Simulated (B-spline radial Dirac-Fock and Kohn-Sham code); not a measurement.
**Relativistic shifts of the levels of Lr⁶⁺**

System: lawrencium as Lr⁶⁺, [Rn] 5f11.

Both columns are ΔSCF binding energies of the configuration average from a B-spline atomic structure program: non-relativistic Hartree-Fock with a point nucleus, and Dirac-Fock with a finite nucleus and the Coulomb interaction alone, averaged over the two j levels with weights 2j+1.

```
shell  Hartree-Fock (eV)  Dirac-Fock (eV)  shift (eV)  shift (%)
   1s           127779.4         154157.8   +26378.41     +20.64
   2s            22901.3          30353.8    +7452.50     +32.54
   2p            22215.9          24816.7    +2600.79     +11.71
   3s             6115.5           8069.3    +1953.84     +31.95
   3p             5773.0           6529.9     +756.92     +13.11
   3d             5139.4           5108.3      -31.14      -0.61
   4s             1734.4           2292.8     +558.43     +32.20
   4p             1568.7           1778.7     +210.08     +13.39
   4d             1260.0           1248.1      -11.91      -0.95
   5s              469.5            619.1     +149.57     +31.86
   5p              398.5            448.6      +50.13     +12.58
   5d              270.7            262.7       -8.01      -2.96
   5f              115.4            101.2      -14.24     -12.33
   6s              129.6            161.6      +32.01     +24.70
   6p              104.3            112.8       +8.52      +8.17
```

Relativity binds 1s, 2s, 2p, 3s, 3p, 4s, 4p, 5s, 5p, 6s, 6p more strongly, among those listed most of all 2s in relative terms, and 3d, 4d, 5d, 5f more weakly, because the contracted s and p shells screen the nucleus better.

Values without a named source are computed, but for edge energies of neutral atoms, which are taken from tables.
